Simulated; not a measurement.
`BB(C)F` + H–F → `CB(F)F` + BH₃  (cleavage of the B–B bond)

Program: an electronic-structure code. Geometries: PBE0-D4/def2-TZVP. ΔE: electronic, gas phase. CCSD(T)/CBS adds triple-zeta CCSD(T) − MP2 to the extrapolated MP2 energy (def2 sets, frozen cores). This one scheme is used for every species. DFT in def2-TZVPP.

```json
{"level": "LDA (SPW92)", "ΔE (eV)": "-1.78"}
{"level": "BLYP-D4", "ΔE (eV)": "-1.84"}
{"level": "BHLYP-D4", "ΔE (eV)": "-1.98"}
{"level": "B2PLYP", "ΔE (eV)": "-1.95"}
{"level": "MP2/def2-TZVPP", "ΔE (eV)": "-1.94"}
{"level": "HF/def2-QZVPP", "ΔE (eV)": "-2.14"}
{"level": "MP2/def2-QZVPP", "ΔE (eV)": "-1.90"}
{"level": "CCSD/CBS(def2)", "ΔE (eV)": "-1.87"}
```

Problem. What does CCSD(T)/CBS give? (Best estimate.)

Solution. Computed: -1.85 eV. The listed levels differ from it by 0.07, 0.01, -0.13, -0.10, -0.09, -0.29, -0.05, -0.02 eV.

Largest T1 diagnostic among the species: 0.012.

In def2-TZVPP, CCSD(T) changes the Hartree–Fock value by +0.24 eV (the triples alone add +0.02 eV) and MP2 changes it by +0.21 eV. From BLYP to BHLYP (50 % exact exchange), in def2-TZVPP and without D4, ΔE moves by −0.13 eV. At CCSD(T), def2-SVP lies −0.28 eV from the extrapolated value and def2-TZVPP −0.06 eV.

CCSD(T)/CBS has its own doubt, a few kJ/mol and more with outer-core shells, so smaller differences from it don't rank the levels.

Wall times of runs on species here (2 to 9 atoms): CCSD(T)/def2-SVP single point (4 runs), 0.15 to 2.3 s each; BHLYP-D4/def2-TZVPP single point (4 runs), 0.2 to 2 s each; PBE0-D4/def2-TZVP relaxation (4 runs), 0.76 to 20 s each; PBE0-D4/def2-TZVP vibrational analysis (4 runs), 1.2 to 75 s each. They ran on 2 to 4 threads of AMD EPYC 7B13 or Arm Neoverse V1 (where recorded). Some hosts were shared with other jobs. The program was a development build.
